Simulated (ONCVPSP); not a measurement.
# LDA (Perdew-Zunger) ONCV dataset for Os (Z = 76), scalar-relativistic all-electron reference.

Input for ONCVPSP 4.0.1:

```
# ATOM AND REFERENCE CONFIGURATION
# atsym  z   nc   nv     iexc    psfile
  Os 76.00   12    1        3      upf
#
#   n    l    f
    1    0    2.00
    2    0    2.00
    2    1    6.00
    3    0    2.00
    3    1    6.00
    3    2   10.00
    4    0    2.00
    4    1    6.00
    4    2   10.00
    4    3   14.00
    5    0    2.00
    5    1    6.00
    5    2    5.00
#
# PSEUDOPOTENTIAL AND OPTIMIZATION
# lmax
    2
#
#   l,   rc,      ep,       ncon, nbas, qcut
    0    1.65    0.21    4    7    4.60
    1    1.50    0.44    4    8    5.60
    2    1.85    0.00    3    7    7.70
#
# LOCAL POTENTIAL
# lloc, lpopt,  rc(5),   dvloc0
    4    4    1.40    0.00
#
# VANDERBILT-KLEINMAN-BYLANDER PROJECTORs
# l, nproj, debl
    0    1    4.00
    1    1    0.40
    2    2    0.50
#
# MODEL CORE CHARGE
# icmod, fcfact, rcfact
    4    0.40    0.00
#
# LOG DERIVATIVE ANALYSIS
# epsh1, epsh2, depsh
   -3.00    5.00    0.02
#
# OUTPUT GRID
# rlmax, drl
    6.00    0.01
#
# TEST CONFIGURATIONS
# ncnf
    4
# nvcnf
#   n    l    f
    2
    5    2    6.00
    6    0    2.00
#
    2
    5    2    6.00
    6    0    1.00
#
    1
    5    2    6.00
#
    1
    5    2    4.00
#
```

Command:

```bash
oncvpsp.x < Os.dat > Os.out
```

Resulting log (shortened: citation, most of the input echo, consistency checks and plot data are left out):

```
ONCVPSP  (Optimized Norm-Conservinng Vanderbilt PSeudopotential)
scalar-relativistic version 4.0.1

#   n    l    f        energy (Ha)
    1    0    2.00    -2.7139765E+03
    2    0    2.00    -4.7365399E+02
    2    1    6.00    -4.1271468E+02
    3    0    2.00    -1.1108535E+02
    3    1    6.00    -9.3196271E+01
    3    2   10.00    -7.3185449E+01
    4    0    2.00    -2.4317750E+01
    4    1    6.00    -1.8448373E+01
    4    2   10.00    -1.1162830E+01
    4    3   14.00    -3.0610458E+00
    5    0    2.00    -4.5057307E+00
    5    1    6.00    -2.9978300E+00
    5    2    5.00    -1.2971426E+00

Reference configufation results
  iterations    23
  all-electron total energy (Ha)   -1.72419544D+04

Begin loop to  construct optimized pseudo wave functions
and semi-local pseudopoentials for all angular momenta

WARNING wellstate: moderately localized bound state found for n= 6 l=  0
WARNING scattering state with energy  0.05000000
WARNING will be used for the first projector

   Wellstate for l =  0  n =  8
     eigenvalue =   0.0500
     asymptotic potential =   0.5500
     half-point radius =  6.3629

Calculating optimized projector #   1

 for l=   0

    Fraction of norm inside rc  0.034679
    Optimizing pswf for qcut=   4.60 a_B^-1,  ecut=  10.58 Ha
    Residual kinetic energy error=  3.69D-04 Ha
 ERROR pspot:  first pseudo wave function has node,          program will stop
 ERROR pspot: try changing psp parameters for this l
```

The run stopped because the optimised pseudo-wave of the first projector has a node, so the radial equation cannot be inverted for a potential.

The run took about 0.31 s on one core of a shared server CPU.
